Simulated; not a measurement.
`F[SiH2][O][ZnH]` + silanol → `[SiH3][O][ZnH]` + `O[SiH2]F` at 400 K and 1 bar (ligand exchange at a Zn–O bond).

Program: an electronic-structure code. Geometries: PBE0-D4/def2-TZVP. ΔE: electronic, gas phase. CCSD(T)/CBS adds triple-zeta CCSD(T) − MP2 to the extrapolated MP2 energy (def2 sets, frozen cores). Scalar relativity is left out up to krypton. One conformer a species, not always the lowest.

```csv
species,CCSD(T)/CBS energy (Eh),H − E (kJ/mol),S (J/(mol·K))
`F[SiH2][O][ZnH]`,-2244.35972,109.5,369.1
`O[SiH3]`,-366.69042,120.0,276.4
`[SiH3][O][ZnH]`,-2145.08513,119.0,357.0
`O[SiH2]F`,-465.96250,110.6,297.0
```

H − E and S are ideal-gas, rigid-rotor, harmonic terms from PBE0-D4/def2-TZVP, for one conformer and one mirror image of each species. 1 Eh = 2625.50 kJ/mol, R = 8.31446 J/(mol·K).

**Question.** By hand: ΔE, ΔH, ΔS and ΔG.

**Answer.** ΔE = (-2145.08513) + (-465.96250) − (-2244.35972) − (-366.69042) = 0.00251 Eh = 6.6 kJ/mol. Δ(H − E) = 119.0 + 110.6 − 109.5 − 120.0 = 0.1, so ΔH = 6.7 kJ/mol. ΔS = 357.0 + 297.0 − 369.1 − 276.4 = 8.5 J/(mol·K). ΔG = 6.7 − 400 × (8.5)/1000 = 3.3 kJ/mol.

**Question.** By hand: the equilibrium constant, and the temperature at which ΔG would vanish if ΔH and ΔS stayed fixed.

**Answer.** log₁₀ K = −ΔG/(RT ln 10) = -0.4. ΔG = 0 at ΔH/ΔS = 788 K, though so small a ΔH makes that figure unsure.

TΔS isn't small against ΔH here. The sign of ΔG lies within the doubt. A doubt of 5 kJ/mol in ΔE shifts log₁₀ K by 0.7 here. Other conformers and mirror images would add mixing entropy, several J/(mol·K) or more a flexible species. Modes under 60 cm⁻¹, often nearly free rotors, make the harmonic entropy too high. These are equilibria of isolated gas molecules and say nothing of rates. Largest T1 diagnostic: 0.016 (customary marks: 0.02 for closed shells, 0.045 for open ones).

Wall times of runs on species here (6 to 7 atoms): PBE0-D4/def2-TZVP relaxation (4 runs), 6 to 41 s each; PBE0-D4/def2-TZVP vibrational analysis (4 runs), 22 to 86 s each. They ran on 2 to 4 threads of AMD EPYC 9B14 (where recorded). Some hosts were shared, and the program was a development build.
